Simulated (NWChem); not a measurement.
```json
[
 {"": "A", "SMILES": "[SH][Be][I]", "formula": "BeHSI", "geometry optimised at": "PBE0/def2-SVP"},
 {"": "B", "SMILES": "[F][Ga]([OH])[NH2]", "formula": "GaNH3OF", "geometry optimised at": "PBE0/def2-SVP"},
 {"": "C", "SMILES": "[OH][Bi]([OH])[F]", "formula": "BiH2O2F", "geometry optimised at": "PBE0/def2-SVP"},
 {"": "D", "SMILES": "[Cl][SbH][Cl]", "formula": "SbHCl2", "geometry optimised at": "PBE-D3(BJ)/def2-SVP"}
]
```

Task: Rank by dipole moment, lowest first, as NWChem gives it at B3LYP/def2-SVP; def2 core potentials past Kr. Flexible species stand in one conformer each, which need not be the lowest.

Result: A (0.90 D), B (1.48 D), C (1.88 D), D (2.94 D)
